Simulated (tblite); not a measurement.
Method: GFN2-xTB as coded in tblite; computed harmonic values from a numerical Hessian at the method's own geometry, unscaled. Against measured fundamentals such values can be off by several per cent, at times by over 20. Modes of hydrogen on phosphorus and silicon can be 10 to 20 % off. One conformer each. Open shells enter through the occupations alone, without spin polarisation, and single modes of such species can be off by tens of per cent. Thermal functions are those of the rigid rotor and harmonic oscillator, without mixing of conformers.

Question: Order these by their zero-point energy, highest first (kJ/mol).
A. `CCp1ccc2ccccc21`
B. `CC1=C(c2ccccc2)P1C`
C. `CCc1[p-]cc(C)c1[SiH3]`
D. `C=CC1=CC(C)=C([SiH3])[PH2+]1`
E. `C1[C@@H](Cl)C[C@H](O)[CH]C=1` [radical]

Answer: A (460.5), B (453.0), C (421.0), D (406.0), E (324.5).

| SMILES | atoms | mass (u) | symmetry number | modes under 300 cm⁻¹ | ZPE (kJ/mol) | S translation (J/(mol K)) | S rotation | S vibration | S spin | S | Cp |
| --- | --- | --- | --- | --- | --- | --- | --- | --- | --- | --- | --- |
| CCp1ccc2ccccc21 | 22 | 162.06 | 1 | 7 | 460.5 | 172.3 | 126.9 | 119.8 | 0.0 | 419.0 | 177.8 |
| CC1=C(c2ccccc2)P1C | 22 | 162.06 | 1 | 8 | 453.0 | 172.3 | 128.9 | 161.9 | 0.0 | 463.1 | 188.9 |
| CCc1[p-]cc(C)c1[SiH3] | 21 | 155.04 | 1 | 9 | 421.0 | 171.8 | 126.0 | 143.4 | 0.0 | 441.1 | 185.0 |
| C=CC1=CC(C)=C([SiH3])[PH2+]1 | 21 | 155.04 | 1 | 9 | 406.0 | 171.8 | 126.5 | 147.3 | 0.0 | 445.6 | 197.7 |
| O[C@@H]1[CH]C=C[C@@H](Cl)C1 | 16 | 131.03 | 1 | 4 | 324.5 | 169.7 | 120.5 | 75.5 | 5.8 | 371.4 | 134.2 |

Entropies and Cp are for 298.15 K and 1 bar.

Of two of the runs behind this (GFN2-xTB harmonic vibrations; inputs of 16 to 22 atoms), the shorter took 0.94 s of wall time and the longer 1.6 s, on one thread of Arm Neoverse V2 or Intel Xeon at 2.5 GHz. The hosts were shared with other jobs.
